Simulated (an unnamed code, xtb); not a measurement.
C3H11ClOSi2: which of two isomers lies lower

Structure I is `CC(C)[Si@H](Cl)O[SiH3]`, a singlet and structure II is `CCC[SiH2]O[SiH2]Cl`, a singlet. Both are isolated molecules in the gas phase, relaxed with PBE-D3(BJ)/def2-SVP; each stands in its lowest conformer found.

Task: Estimate E(II) − E(I) at the level CCSD(T)/def2-SVP + ΔMP2/def2-TZVPP.

Result: Calculated at CCSD(T)/def2-SVP + ΔMP2/def2-TZVPP: E(II) − E(I) = +1.39 kcal/mol, so structure I lies lower.

The same difference at several levels:

| level | geometry | E(II) − E(I) (kcal/mol) | departure from the last row (kcal/mol) | job, with rough time for the two |
| --- | --- | --- | --- | --- |
| GFN2-xTB | GFN2-xTB | −1.75 | −3.14 | optimisation |
| HF/STO-3G | GFN2-xTB | +0.57 | −0.82 | single point, 0.56 s |
| r2SCAN-D4/def2-SVP | GFN2-xTB | +0.65 | −0.74 | single point, 5.4 s |
| PBE-D3(BJ)/def2-SVP | PBE-D3(BJ)/def2-SVP | +1.30 | −0.09 | optimisation, 2.5 min |
| HF/def2-SVP | PBE-D3(BJ)/def2-SVP | +1.11 | −0.28 | part of the CCSD(T) run |
| MP2/def2-SVP | PBE-D3(BJ)/def2-SVP | +2.10 | +0.71 | part of the CCSD(T) run |
| CCSD(T)/def2-SVP | PBE-D3(BJ)/def2-SVP | +1.84 | +0.44 | single point |
| CCSD(T)/def2-SVP + ΔMP2/def2-TZVPP | PBE-D3(BJ)/def2-SVP | +1.39 |  | single point, 2.3 min |

As drawn, both hold the same kinds of bond in the same numbers. Structure I has 2 methyl groups, II 1.

GFN2-xTB puts the two in the other order. The largest departure from CCSD(T)/def2-SVP + ΔMP2/def2-TZVPP is that of GFN2-xTB, 3.14 kcal/mol. The last row adds to CCSD(T) the change of the MP2 difference between the two basis sets, here −0.44 kcal/mol.

With thermal terms from frequencies at re-optimised GFN2-xTB minima (ideal gas, soft modes damped towards free rotors, one conformer each, 298.15 K, 1 atm): the zero-point term adds +0.51 kcal/mol; ΔH is +1.50 and ΔG +2.67 kcal/mol.

The correlated steps freeze 19 core orbitals. Mirror images aren't counted in ΔG. Codes used: unnamed code, xtb 6.7.1; the last row on 4 threads of Arm Neoverse V1 on a shared host.
